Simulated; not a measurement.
Reactions of BClH4Si (`[SiH3]BCl`).

Computed with an electronic-structure code on PBE0-D4/def2-TZVP structures; ΔE is electronic, products minus reactants. CBS: MP2 limit from def2 TZ/QZ plus the TZ coupled-cluster correction, frozen cores. Small cases extrapolate CCSD(T) itself. def2 core potentials past Kr. For Sb, Sn outer-core shells are correlated without core-valence functions, which leaves a few kJ/mol of doubt a bond. Each species was taken in one conformer, which may not be the lowest.

```csv
reaction,MP2/CBS(def2) (kJ/mol),CCSD/CBS(def2) (kJ/mol)
`[SiH3]BCl` + `OCS` → `[SiH3]BOCS` + HCl,-53,-54
`[SiH3]BCl` + `[NH2][SnH3]` → `[SiH3][NH][SnH3]` + `BCl`,-87,-80
`[SiH3]BCl` + HCl → `ClBCl` + SiH₄,-118,-109
`[SiH3]BCl` + `OCC(F)(F)F` → `FC(F)(F)COBCl` + SiH₄,-161,-156
`[SiH3]BCl` + `[OH][AlH][CH2]F` → `F[CH2][AlH][O][SiH3]` + `BCl`,-133,-129
`[SiH3]BCl` + `O[SiH3]` → `[SiH3]BO[SiH3]` + HCl,-35,-40
`[SiH3]BCl` + `CCNC` → `CCN(C)BCl` + SiH₄,-184,-171
`[SiH3]BCl` + `CN[SiH3]` → `CN([SiH3])B[SiH3]` + HCl,-52,-48
`[SiH3]BCl` + `[SiH3][SiH]1BC1` → `[SiH3]B1C[SiH]1[SiH3]` + `BCl`,-27,-22
`[SiH3]BCl` + `[SbH3]` → `Cl[BH][SbH2]` + SiH₄,-40,-29
```

Question: Give the CCSD(T)/CBS values in the same order. (Estimate.)

Answer: The calculation gave: -55, -78, -109, -155, -125, -39, -174, -52, -23, -30 kJ/mol.

Largest T1 diagnostic: 0.015, for `[SiH3]B1C[SiH]1[SiH3]`.

Extrapolated directly: `[SiH3]BCl` + HCl → `ClBCl` + SiH₄.

Wall-clock times of runs on species here (2 to 15 atoms): PBE0-D4/def2-TZVP relaxation (23 runs), 0.65 s to 2.1 min each on 2 to 4 threads, plus one NVIDIA H100 GPU for 2 of the runs; PBE0-D4/def2-TZVP vibrational analysis (17 runs), 1.5 s to 3.2 min each on 2 to 4 threads. They ran on various AMD EPYC, Arm Neoverse and Intel Xeon processors (where recorded). Some hosts and some GPUs were shared, so the times are rough. The program was a development build.
